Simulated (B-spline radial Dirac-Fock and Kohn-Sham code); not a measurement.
X-ray scattering factor of Hg²⁺

System: Hg²⁺ in the configuration 1s2 2s2 2p6 3s2 3p6 3d10 4s2 4p6 4d10 4f14 5s2 5p6 5d9 6s1 (an excited configuration).

The run's input, task.json:

```json
{"items": [{
  "Z": 80,
  "q": 2,
  "cfg": [[1, 0, 2], [2, 0, 2], [2, 1, 6], [3, 0, 2], [3, 1, 6], [3, 2, 10], [4, 0, 2], [4, 1, 6], [4, 2, 10], [4, 3, 14], [5, 0, 2], [5, 1, 6], [5, 2, 9], [6, 0, 1]],
  "A": 202,
  "rrms": 5.4648,
  "do": ["scatter"],
  "s": [0.0, 0.05, 0.06, 0.07, 0.09, 0.12, 0.15, 0.19, 0.24, 0.3, 0.38, 0.48, 0.61, 0.78, 0.99, 1.25, 1.59, 2.01, 2.55, 3.23, 4.1, 5.2, 6.59],
  "pz": [0, 0.1, 0.2, 0.3, 0.4, 0.5, 0.6, 0.8, 1.0, 1.2, 1.4, 1.6, 1.8, 2.0, 2.5, 3.0, 4.0, 5.0, 7.0, 10.0, 15.0, 20.0, 30.0, 40.0, 60.0, 100.0],
  "hv_scatter": [1000, 2000, 17479.3, 20000, 50000, 200000, 500000, 1000000]
}]}
```

Command: `python xray_run.py task.json out`

Model: relativistic Hartree-Fock (Dirac-Fock) wave functions, averaged over the configuration. Program: a radial finite-basis atomic code. f₀ is the Fourier transform of the spherical electron density, S the Waller-Hartree incoherent function, and s = sin θ/λ. The electron scattering factor follows from the Mott-Bethe formula f_e = 0.023934 Å⁻¹·(Z − f₀)/s².

```
s (Å⁻¹)      f₀       S  f_e (Å)
      0  78.000   0.000        –
   0.05  77.197   0.913   26.836
   0.06  76.853   1.284   20.920
   0.07  76.455   1.701   17.317
   0.09  75.506   2.639   13.280
   0.12  73.761   4.193   10.370
   0.15  71.727   5.791    8.801
   0.19  68.740   7.865    7.465
   0.24  64.842  10.332    6.299
    0.3  60.258  13.170    5.250
   0.38  54.666  16.804    4.199
   0.48  48.690  21.110    3.252
   0.61  42.392  26.194    2.419
   0.78  35.848  31.628    1.737
   0.99  29.380  36.782    1.236
   1.25  23.290  41.997    0.869
   1.59  18.222  47.760    0.585
   2.01  14.889  53.617    0.386
   2.55  12.120  59.074    0.250
   3.23   9.082  63.477    0.163
    4.1   6.418  67.131    0.105
    5.2   4.903  70.193    0.066
   6.59   3.927  72.674    0.042
```

f₀ starts at the number of electrons, 78, and has fallen to half at s ≈ 0.70 Å⁻¹. The sum of ⟨r²⟩ over the electrons is 44.45 bohr². For an ion f_e diverges as s goes to zero, because of the net charge.

Values without a named source are computed, but for edge energies of neutral atoms, which are taken from tables.
